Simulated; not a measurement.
Correlation energies from several functionals, in hartree. Species: Rf4+ [Rn] 5f14; Re+ [Xe] 4f14 5d5 6s1; Cr+ [Ar] 3d5; Pb75+ [He] 2s2 2p3. Calculated with a radial shooting solver on a logarithmic mesh with Libxc functionals: non-relativistic Kohn-Sham, r2SCAN, spin-polarised, spherical densities, point nucleus; meta-GGA in the generalised Kohn-Sham scheme. Every spin shell is full or empty, so the densities are truly spherical. Functionals are evaluated on that one density, not self-consistently.

functional     Rf4+      Re+       Cr+     Pb75+
PW92        -11.044  -7.6104   -1.9225  -0.93990
PBEsol      -7.4003  -4.9854   -1.1285  -0.28731
LYP         -5.6490  -3.9429   -1.0077  -0.29647
P86         -7.4418  -4.9967   -1.1076  -0.65021
PW91        -7.1208  -4.7781   -1.0691  -0.31970
TPSS        -6.6529  -4.4403  -0.98223  -0.23663
SCAN        -6.7061  -4.4936  -0.97986  -0.24280
B95         -8.3554  -5.5021   -1.1519  -0.44300
Tao-Mo      -6.5402  -4.3429  -0.92202  -0.20472

Run times: 4 timed runs behind this needed 0.11 to 0.46 s of wall time each, on one thread (processor not recorded).
